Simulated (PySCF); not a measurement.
Someone meant to run M06L/def2-SV(P) in PySCF on GaI$_{2}$ (SMILES [I][Ga+][I]), charge +1, singlet, at a GFN2-xTB geometry (such geometries of metal compounds can be far from the true shape) (core potentials on I).

Input for PySCF:
```python
from pyscf import gto, scf, dft

mol = gto.Mole()
mol.atom = '''
    Ga    0.000000    0.000000    0.000000
    I     0.000000    0.000000    2.504453
    I    -0.000000   -0.000000   -2.504453
'''
mol.basis = 'def2-sv(p)'
mol.ecp = {'I': 'def2-sv(p)'}
mol.charge = 1
mol.spin = 0
mol.verbose = 3
mol.build()

mf = dft.RKS(mol)
mf.xc = 'm06l'
mf.max_cycles = 200
mf.conv_tol = 1e-2
mf.kernel()
mf.analyze()
```

It wrote (shortened):

```
<class 'pyscf.dft.rks.RKS'> does not have attributes  max_cycles
converged SCF energy = -2520.09775872749
**** MO energy ****
MO #1   energy= -372.149518246099  occ= 2
MO #2   energy= -46.0613891688133  occ= 2
MO #3   energy= -40.7302519727008  occ= 2
MO #4   energy= -40.7302513255829  occ= 2
MO #5   energy= -40.72752460083    occ= 2
MO #6   energy= -6.98655880808169  occ= 2
MO #7   energy= -6.98655880461329  occ= 2
MO #8   energy= -5.75500119672333  occ= 2
MO #9   energy= -5.02629702320379  occ= 2
MO #10  energy= -5.02629683753744  occ= 2
MO #11  energy= -5.01028478199235  occ= 2
MO #12  energy= -5.01028476420844  occ= 2
MO #13  energy= -5.01027954443604  occ= 2
MO #14  energy= -5.01027952667448  occ= 2
MO #15  energy= -3.99493497072236  occ= 2
MO #16  energy= -3.99493469671922  occ= 2
MO #17  energy= -3.98826992508415  occ= 2
MO #18  energy= -2.09627163085329  occ= 2
MO #19  energy= -2.09625229992704  occ= 2
MO #20  energy= -2.09246660190341  occ= 2
MO #21  energy= -2.0924662177881   occ= 2
MO #22  energy= -2.09246276137377  occ= 2
MO #23  energy= -2.09246237723206  occ= 2
MO #24  energy= -2.07997110253203  occ= 2
MO #25  energy= -2.07997096951972  occ= 2
MO #26  energy= -2.0799708454656   occ= 2
MO #27  energy= -2.07997071199187  occ= 2
MO #28  energy= -1.01540670405842  occ= 2
MO #29  energy= -1.01521390239121  occ= 2
MO #30  energy= -1.01520748228578  occ= 2
MO #31  energy= -1.01170872363583  occ= 2
MO #32  energy= -1.01170848510551  occ= 2
MO #33  energy= -0.854550260650599 occ= 2
MO #34  energy= -0.853044351491542 occ= 2
MO #35  energy= -0.600168883231575 occ= 2
MO #36  energy= -0.516975767232715 occ= 2
MO #37  energy= -0.453199336188536 occ= 2
MO #38  energy= -0.453197153490443 occ= 2
MO #39  energy= -0.442279211998008 occ= 2
MO #40  energy= -0.442276943960171 occ= 2
MO #41  energy= -0.3433864547277   occ= 0
MO #42  energy= -0.271236825994481 occ= 0
MO #43  energy= -0.271236005617659 occ= 0
MO #44  energy= -0.110048920777453 occ= 0
MO #45  energy= -0.0756890079102147 occ= 0
MO #46  energy= -0.022118211413921 occ= 0
MO #47  energy= 0.0315988697615427 occ= 0
MO #48  energy= 0.0316012912754211 occ= 0

WARN: System has nonzero charge 1; the dipole moment is origin-dependent.
Location of origin: [0. 0. 0.]

Dipole moment(X, Y, Z, Debye):  0.00000, -0.00000,  0.00000
```

Find the mistake and give the fix.

mf.max_cycles is no attribute (max_cycle is), and conv_tol is loose. The run ends without an error, but with the wrong result: -2520.09776 Eh against -2520.10108 Eh for the correct input (2.09 kcal/mol). Mend: drop both lines.
```diff
 mf.xc = 'm06l'
-mf.max_cycles = 200
-mf.conv_tol = 1e-2
 mf.kernel()
```
